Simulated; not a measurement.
Start from `O[Si@H](F)[Si@H](O)F` and change one atom or group (the configuration at a centre changes too) to get `O[Si@H](Cl)[Si@@H](O)F`.

PBE0-D4/def2-TZVP geometries, multiplicity 1. Each molecule was computed in one conformer, which needn't be the lowest.

| property | `O[Si@H](F)[Si@H](O)F` |
| --- | --- |
| HOMO energy (ωB97M-V/def2-TZVPP) / eV | -10.13 |
| HOMO energy (PBE/def2-TZVPP) / eV | -6.71 |
| HOMO energy (B3LYP/def2-TZVPP) / eV | -7.87 |
| HOMO–LUMO gap (ωB97M-V/def2-TZVPP) / eV | 11.12 |
| HOMO–LUMO gap (PBE0/def2-TZVPP) / eV | 7.34 |
| zero-point energy (PBE0-D4/def2-TZVP) / kJ/mol | 139.3 |

Task: Give the same properties after the change, and the shifts. (Best estimate.)

Result: The calculation gave: 
```
                                      property  `O[Si@H](Cl)[Si@@H](O)F`  shift
         HOMO energy (ωB97M-V/def2-TZVPP) / eV                    -10.09   0.04
             HOMO energy (PBE/def2-TZVPP) / eV                     -6.73  -0.02
           HOMO energy (B3LYP/def2-TZVPP) / eV                     -7.84   0.03
       HOMO–LUMO gap (ωB97M-V/def2-TZVPP) / eV                     11.02  -0.10
          HOMO–LUMO gap (PBE0/def2-TZVPP) / eV                      7.23  -0.11
zero-point energy (PBE0-D4/def2-TZVP) / kJ/mol                     136.7   -2.6
```

B3LYP here is the variant with VWN-RPA as its local correlation; programs differ in this.

Wall-clock times of runs on species here (10 atoms): PBE0-D4/def2-TZVPP single point (2 runs), 3.4 to 5.5 s each; B97M-V/def2-TZVPP single point (2 runs), 7.5 to 16 s each; PBE0-D4/def2-TZVP relaxation (2 runs), 34 to 61 s each; PBE0-D4/def2-TZVP vibrational analysis (2 runs), 3.2 to 3.6 min each. They ran on 4 threads of Arm Neoverse V1 (where recorded). Some hosts were shared, so the times are rough. The program was a development build.
